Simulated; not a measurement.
Species: C3H4N2, charge 0, singlet. C3H4N2 (SMILES c1nc[nH]c1).
B3LYP-D3(BJ)/def2-TZVP minimum from the program:
```
N
H 1 1.0051
C 1 1.3628 2 126.48
N 3 1.3104 1 111.39 2 -180.00
C 4 1.3752 3 105.67 1 0.00
C 5 1.3677 4 110.44 3 0.00
H 6 1.0754 5 132.55 4 180.00
H 5 1.0771 6 128.01 7 0.00
H 3 1.0780 4 126.10 5 -180.00
```
Charge 0, spin multiplicity 1.

Total energies in hartree. UHF or UKS for unpaired electrons; spin-orbit terms are left out. Correlated methods leave the cores frozen. No relativity. For partners of very few electrons the exact lower level stands in for a higher one.

```tsv
species	HF/cc-pVTZ	CCSD(T)/cc-pVTZ	HF/cc-pVQZ	CCSD(T)/cc-pVQZ	CCSD(T)/cc-pVDZ	CCSDT(Q)/cc-pVDZ
1: C3H4N2 (SMILES c1c[nH]cn1)	-224.89473	-225.83206	-224.91030	-225.89935	-225.60991	-225.61266
2: C (triplet)	-37.69157	-37.78076	-37.69331	-37.78654	-37.76038	-37.76071
3: N (quartet)	-54.40069	-54.51471	-54.40372	-54.52482	-54.47850	-54.47866
4: H (doublet)	-0.49981	-0.49981	-0.49995	-0.49995	-0.49928	-0.49928
```

### Question
Work out the atomisation energy (electronic, to ground-state atoms) in kcal/mol: take Hartree-Fock from cc-pVQZ, extrapolate the CCSD(T) correlation energy as X^-3 (X = 3, 4), and add CCSDT(Q) - CCSD(T) in cc-pVDZ. 1 hartree = 627.51 kcal/mol.

### Answer

Species 1: correlation (64·(-0.98905) - 27·(-0.93733))/37 = -1.02679; step -0.00275; E1 = -224.91030 + (-1.02679) + (-0.00275) = -225.93984
Species 2: correlation (64·(-0.09323) - 27·(-0.08919))/37 = -0.09618; step -0.00033; E2 = -37.69331 + (-0.09618) + (-0.00033) = -37.78982
Species 3: correlation (64·(-0.12110) - 27·(-0.11402))/37 = -0.12627; step -0.00016; E3 = -54.40372 + (-0.12627) + (-0.00016) = -54.53015
Species 4: correlation (64·(0.00000) - 27·(0.00000))/37 = 0.00000; step +0.00000; E4 = -0.49995 + (0.00000) + (+0.00000) = -0.49995
-1·E1 +3·E2 +2·E3 +4·E4 = 1.51028 hartree = 947.7 kcal/mol.
